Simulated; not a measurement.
Isolated molecules relaxed with PBE0-D4/def2-TZVP; ΔE leaves out vibrations. CBS: MP2 limit from def2 TZ/QZ plus the TZ coupled-cluster correction, frozen cores. This one scheme is used for every species. Functionals use def2-TZVPP. B3LYP here is the variant with VWN-RPA as its local correlation; programs differ in this. HSE06 is defined as in plane-wave codes. Each species was taken in one conformer, which may not be the lowest.

Consider the formal exchange of groups at a B–B bond: `FB(F)B(F)F` + `C=NO` → `C=NB(F)F` + `OB(F)F`.

```csv
level,ΔE (kJ/mol),difference from CCSD(T)/CBS
LDA (SPW92),-377.0,13.7
PBE-D4,-361.6,29.1
revPBE-D4,-358.5,32.2
BLYP-D4,-369.3,21.4
r2SCAN-D4,-387.9,2.8
B97M-V,-392.2,-1.5
B3LYP-D4,-387.6,3.1
r2SCANh-D4,-394.2,-3.5
r2SCAN0-D4,-402.9,-12.2
HSE06-D4,-383.3,7.4
BHLYP-D4,-409.7,-19.0
CAM-B3LYP-D4,-391.8,-1.1
ωB97X-V,-376.8,13.9
B2PLYP,-392.8,-2.1
PBE-QIDH,-400.5,-9.8
PBE,-360.9,29.8
revPBE,-355.6,35.1
BLYP,-367.7,23.0
r2SCAN,-387.7,3.0
PBE0,-382.7,8.0
B3LYP,-386.5,4.2
r2SCANh,-394.0,-3.3
HSE06,-382.9,7.8
BHLYP,-409.0,-18.3
CAM-B3LYP,-391.3,-0.6
LC-ωPBE,-380.9,9.8
RPA@PBE/def2-TZVPP,-368.0,22.7
HF/def2-SVP,-440.8,-50.1
MP2/def2-SVP,-420.4,-29.7
CCSD/def2-SVP,-407.4,-16.7
CCSD(T)/def2-SVP,-401.5,-10.8
HF/def2-TZVPP,-426.5,-35.8
MP2/def2-TZVPP,-404.6,-13.9
SCS-MP2/def2-TZVPP,-397.9,-7.2
CCSD/def2-TZVPP,-395.4,-4.7
CCSD(T)/def2-TZVPP,-388.3,2.4
HF/def2-QZVPP,-426.9,-36.2
MP2/def2-QZVPP,-406.1,-15.4
SCS-MP2/def2-QZVPP,-399.9,-9.2
HF/CBS(def2),-426.9,-36.2
CCSD(T)/CBS,-390.7,0
```

Largest T1 diagnostic among the species: 0.014.

In def2-TZVPP, CCSD(T) changes the Hartree–Fock value by +38.1 kJ/mol (the triples alone add +7.1 kJ/mol) and MP2 changes it by +21.9 kJ/mol. Leaving LDA and LC-ωPBE aside and taking each functional with its dispersion term where it has one, the values spread over 51.1 kJ/mol, from BHLYP-D4 to revPBE-D4. LDA lies −16.1 kJ/mol from PBE without D4.

CCSD(T)/CBS has its own doubt, a few kJ/mol and more with outer-core shells, so smaller differences from it don't rank the levels.

Wall-clock times of runs on species here (5 to 7 atoms): revPBE-D4/def2-TZVPP single point (4 runs), 0.5 to 1.6 s each on 2 to 4 threads; LC-wPBE/def2-TZVPP single point (4 runs), 0.7 to 2 s each on 2 to 4 threads; CAM-B3LYP-D4/def2-TZVPP single point (4 runs), 0.7 to 2.5 s each on 2 to 4 threads; r2SCAN-D4/def2-TZVPP single point (4 runs), 1.3 to 3.8 s each on 2 to 4 threads; PBE0-D4/def2-TZVP relaxation (4 runs), 5.5 to 28 s each on 2 to 4 threads; CCSD(T)/def2-QZVPP single point (2 runs), 68 to 72 s each on 4 threads. They ran on various Arm Neoverse and Intel Xeon processors. The hosts were shared, so the times are rough. The program was a development build.
